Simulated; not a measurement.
Reaction (ligand exchange at a B–N bond): `B[N](C)[ZnH]` + `NC(F)S` → `BNC(F)S` + `C[NH][ZnH]`

Computed with an electronic-structure code on PBE0-D4/def2-TZVP structures; ΔE is electronic, products minus reactants. CBS: MP2 limit from def2 TZ/QZ plus the TZ coupled-cluster correction, frozen cores. Functionals use def2-TZVPP. Scalar relativity is left out up to krypton. One conformer a species, not always the lowest.

```csv
level,ΔE (kJ/mol)
ωB97M-V,24.8
MP2/def2-TZVPP,27.3
SCS-MP2/def2-TZVPP,26.6
MP2/CBS(def2),24.1
```

What does CCSD(T)/CBS give? (Best estimate.)

The calculation gave: +25.2 kJ/mol. The listed levels differ from it by -0.4, 2.1, 1.4, -1.1 kJ/mol.

Largest T1 diagnostic among the species: 0.016.

Wall times of runs on species here: CCSD(T)/def2-TZVPP single point (2 runs), 62 to 93 s each. They ran on 2 to 4 threads of Arm Neoverse V2. Shared hosts; development build.
